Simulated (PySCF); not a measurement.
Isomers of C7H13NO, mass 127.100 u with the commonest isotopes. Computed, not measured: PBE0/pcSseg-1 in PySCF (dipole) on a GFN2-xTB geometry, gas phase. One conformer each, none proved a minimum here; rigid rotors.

Problem. Order these by rotational constant A, smallest first.
A. `[CH3:1][CH2:2][CH2:3]/[CH:4]=[CH:5]\[C:6](=[O:7])[NH:8][CH3:9]` with C1–C2–C3–C4 -179°, C2–C3–C4–C5 -115°, C4–C5–C6–O7 -126°, C5–C6–N8–C9 178°
B. `[CH3:1][C@H:2]([C:3]#[N:4])[O:5][C:6]([CH3:7])([CH3:8])[CH3:9]` with C1–C2–O5–C6 -155°
C. `[CH2:1]=[C:2]([CH3:3])[CH2:4][CH2:5][C:6](=[O:7])[NH:8][CH3:9]` with C1–C2–C4–C5 99°, C2–C4–C5–C6 -178°, C4–C5–C6–O7 -2°, C5–C6–N8–C9 179°
D. `[CH3:1]/[CH:2]=[CH:3]\[CH2:4][CH2:5][NH:6][C:7]([CH3:8])=[O:9]` with C2–C3–C4–C5 90°, C3–C4–C5–N6 67°, C4–C5–N6–C7 106°, C5–N6–C7–C8 -177°

Solution. B (2379 MHz), A (2437 MHz), D (4219 MHz), C (4312 MHz).

Problem. Order these by out-of-plane moment Σ m c² = (Ia + Ib − Ic)/2, smallest first.
A. `[CH3:1]/[CH:2]=[CH:3]\[CH2:4][CH2:5][NH:6][C:7]([CH3:8])=[O:9]` with C2–C3–C4–C5 90°, C3–C4–C5–N6 67°, C4–C5–N6–C7 106°, C5–N6–C7–C8 -177°
B. `[CH2:1]=[C:2]([CH3:3])[CH2:4][CH2:5][C:6](=[O:7])[NH:8][CH3:9]` with C1–C2–C4–C5 99°, C2–C4–C5–C6 -178°, C4–C5–C6–O7 -2°, C5–C6–N8–C9 179°
C. `[CH3:1][CH2:2][CH2:3]/[CH:4]=[CH:5]\[C:6](=[O:7])[NH:8][CH3:9]` with C1–C2–C3–C4 -179°, C2–C3–C4–C5 -115°, C4–C5–C6–O7 -126°, C5–C6–N8–C9 178°
D. `[CH3:1][C:2]([CH3:3])=[C:4]([CH3:5])[CH2:6][NH:7][CH:8]=[O:9]` with C2–C4–C6–N7 99°, C4–C6–N7–C8 -107°, C6–N7–C8–O9 -4°
E. `[CH3:1][C@H:2]([C:3]#[N:4])[O:5][C:6]([CH3:7])([CH3:8])[CH3:9]` with C1–C2–O5–C6 -155°

Solution. C (28.89 u·Å²), D (31.73 u·Å²), A (33.73 u·Å²), B (50.63 u·Å²), E (61.11 u·Å²).

Problem. Order these by rotational constant C, smallest first.
A. `[CH2:1]=[C:2]([CH3:3])[CH2:4][CH2:5][C:6](=[O:7])[NH:8][CH3:9]` with C1–C2–C4–C5 99°, C2–C4–C5–C6 -178°, C4–C5–C6–O7 -2°, C5–C6–N8–C9 179°
B. `[CH3:1][C@H:2]([C:3]#[N:4])[O:5][C:6]([CH3:7])([CH3:8])[CH3:9]` with C1–C2–O5–C6 -155°
C. `[CH3:1][C:2]([CH3:3])=[C:4]([CH3:5])[CH2:6][NH:7][CH:8]=[O:9]` with C2–C4–C6–N7 99°, C4–C6–N7–C8 -107°, C6–N7–C8–O9 -4°
D. `[CH3:1][CH2:2][CH2:3]/[CH:4]=[CH:5]\[C:6](=[O:7])[NH:8][CH3:9]` with C1–C2–C3–C4 -179°, C2–C3–C4–C5 -115°, C4–C5–C6–O7 -126°, C5–C6–N8–C9 178°
E. `[CH3:1]/[CH:2]=[CH:3]\[CH2:4][CH2:5][NH:6][C:7]([CH3:8])=[O:9]` with C2–C3–C4–C5 90°, C3–C4–C5–N6 67°, C4–C5–N6–C7 106°, C5–N6–C7–C8 -177°

Solution. E (610.1 MHz), A (623.8 MHz), D (713.5 MHz), C (834.9 MHz), B (965.8 MHz).

| SMILES | point group | Ia (u·Å²) | Ib (u·Å²) | Ic (u·Å²) | κ | μa (D) | μb (D) | μc (D) |
| --- | --- | --- | --- | --- | --- | --- | --- | --- |
| C=C(C)CCC(=O)NC | C1 | 117.19 | 794.22 | 810.15 | -0.99 | 0.71 | 3.30 | 1.52 |
| C/C=C\CCNC(C)=O | C1 | 119.80 | 776.03 | 828.37 | -0.98 | 2.44 | 2.75 | 0.98 |
| C[C@H](C#N)OC(C)(C)C | C1 | 212.43 | 433.05 | 523.26 | -0.72 | 2.45 | 2.39 | 1.52 |
| CC(C)=C(C)CNC=O | C1 | 211.78 | 456.99 | 605.32 | -0.65 | 1.82 | 3.08 | 0.87 |
| CCC/C=C\C(=O)NC | C1 | 207.36 | 558.72 | 708.31 | -0.78 | 3.41 | 1.78 | 1.79 |

Timing: 5 timed runs behind this (PBE0/pcSseg-1 NMR shielding; inputs of 22 atoms) needed 38 to 52 s of wall time each (median 42 s), on one thread of Arm Neoverse V1 (where recorded). Some hosts were shared with other jobs.
